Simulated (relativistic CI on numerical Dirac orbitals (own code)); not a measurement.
# Ac XX: q coefficients and field-shift factors

Computed by Dirac-Coulomb-Breit CI, orbitals from a KLI potential per configuration, derivatives by finite differences, unscaled Slater integrals, QED left out (own radial code, finite nucleus).

Configurations in the expansion (outside the closed core [Kr] 4d10 4f14 5s2): 5p6 5d2, 5p6 5d 5f, 5p5 5d3, 5p6 5d 6s, 5p6 5f2, 5p6 5d 6p, 5p6 6s2. Double excitations out of closed p, d and f shells are left out; levels of such configurations are missing from the list, as are those of other unlisted configurations, and high levels can miss mixing partners.

With x = (α/α₀)² − 1 an excitation energy changes as ω = ω₀ + qx; K = 2q/ω₀ is the relative enhancement. Terms are leading LS components, so labels can repeat. The field-shift factor is F = δν/δ⟨r²⟩ for the transition from the lowest level.

Lowest level 5p6 5d2 3F_2.

```tsv
Level	ω₀ (cm⁻¹)	q (cm⁻¹)	F (GHz/fm²)
5p6 5d2 3P_0	34368	3954	1.04
5p6 5d2 3F_3	60341	64720	5.97
5p6 5d2 3P_2	77417	63860	6.63
5p6 5d2 3P_1	82795	64860	6.52
5p6 5d2 1G_4	82993	68780	6.81
5p6 5d2 3F_4	136290	126300	12.2
5p6 5d2 3P_2	146436	130000	13.3
5p6 5d2 1S_0	186273	125800	13.8
5p5 5d3 5F°_2	704393	38070	26.1
5p5 5d3 5D°_1	709392	43260	26.1
5p5 5d3 5D°_0	718059	43380	26.4
5p5 5d3 3F°_3	727665	43500	26.9
5p5 5d3 5D°_3	750158	90900	31.3
5p5 5d3 5S°_2	756975	101500	31.5
5p5 5d3 5F°_4	759602	102300	32.7
5p5 5d3 3F°_2	767135	100800	31.5
5p5 5d3 5D°_1	771754	101500	30.3
5p5 5d3 5G°_5	775599	104400	33.2
5p5 5d3 3G°_3	777046	100400	32.1
5p5 5d3 3F°_4	778125	101600	32.3
5p5 5d3 3P°_0	782698	89020	31.5
5p5 5d3 3H°_6	784150	98720	33.1
5p5 5d3 3G°_4	793613	104200	33
```

At this charge energies of transitions that change n are usually good to better than 1 %, and those within a shell (Δn = 0) to a few per cent. Terms inside the open d or f shell come out 10 to 20 % too wide with unscaled integrals.

**Question.** Which transition from the lowest level has the largest |K|?

**Answer.** 5p6 5d2 3F_3 at 60341 cm⁻¹, K = 2.15.
